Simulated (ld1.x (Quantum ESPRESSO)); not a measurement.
Configuration tests for Re (PAW)

rhenium (Re), PAW, made with ld1.x (Quantum ESPRESSO) 7.5 (PBEsol, scalar-relativistic). Core [Kr] 4d10 4f14, reference 5s2 5p6 5d5 6s1.75 6p0.25. Waves: 5s (bound): rcut 1.50, rcutus 1.95 bohr; 6s (bound): rcut 1.50, rcutus 1.95 bohr; 5p (bound): rcut 1.90, rcutus 2.20 bohr; 6p (bound): rcut 1.90, rcutus 2.20 bohr; 5d (bound): rcut 1.60, rcutus 2.15 bohr; 5d channel at -0.1 Ry: rcut 1.60, rcutus 2.15 bohr. Local part: all-electron potential smoothed inside 2.10 bohr (lloc = -1). Core correction: a·sin(br)/r model core inside 0.95 bohr. Augmentation charge: PSQ, inside the norm-conserving radii.

Energies are relative to the spin-unpolarised reference configuration 5s2 5p6 5d5 6s1.75 6p0.25; without spin polarisation the order of configurations can differ from experiment. Not all tests gave a result: test run stopped at test 4 of 7 (negative rho). The frozen-core shift is the all-electron ΔE with the core orbitals held at their reference shape minus the fully relaxed ΔE.

Its overlap operator is not positive definite in a basis up to 400 Ry (lowest eigenvalue s -0.06, p -0.25), so the file is unfit for use: the generalised eigenproblem breaks down once the basis is large enough, and its test numbers describe a broken file.

```tsv
valence configuration	charge	ΔE all-electron (eV)	error AE − PS (meV)	frozen-core shift (meV)
5s2 5p6 5d5 6s2 6p0	0	-1.182	+0.6	-0.3
5s2 5p6 5d5 6s1 6p0	+1	8.111	-3.2	+3.0
5s2 5p6 5d5 6s0 6p0	+2	24.454	-9.2	+8.3
```

Levels in the configuration 5s2 5p6 5d5 6s2 6p0:

```tsv
level	all-electron (eV)	pseudo (eV)
5s	-85.292	-85.292
5p	-47.031	-47.032
5d	-5.398	-5.396
6s	-5.980	-5.981
```

A variational frozen-core shift is positive and of second order in the change. This column holds negative values, so the frozen-core run of ld1.x carries numerical noise or an error of first order here, and the column gives no more than the rough size of the effect.

The ghost test of this file was not conclusive.

Timing: the calculation behind this needed 3.5 s on one thread (processor not recorded).
